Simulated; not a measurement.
All-electron atom: Be III in [He] (the NIST ground configuration).

Calculated with a radial shooting solver on a logarithmic mesh with Libxc functionals: scalar-relativistic Kohn-Sham, PBEsol, spin-polarised, spherical densities, point nucleus.

Energy parts (eV):
total: -368.339
kinetic: 367.002
electron-nucleus: -798.868
Hartree: 122.898
exchange-correlation: -59.371

Orbitals (lengths in bohr, moments of r in powers of bohr):
orbital,occ.,eigenvalue (eV),<r^2>,<r^4>,<1/r>
1s,2,-131.3918,0.2382,0.1511,3.670

The highest occupied level is 1s at -131.39 eV. The density falls to 0.001 e/bohr^3 at r = 1.48 bohr.

Run on one thread of a shared host, so times are rough (Arm Neoverse N1): 0.07 s of CPU time, 0.07 s wall, 13 iterations on 2476 mesh points.
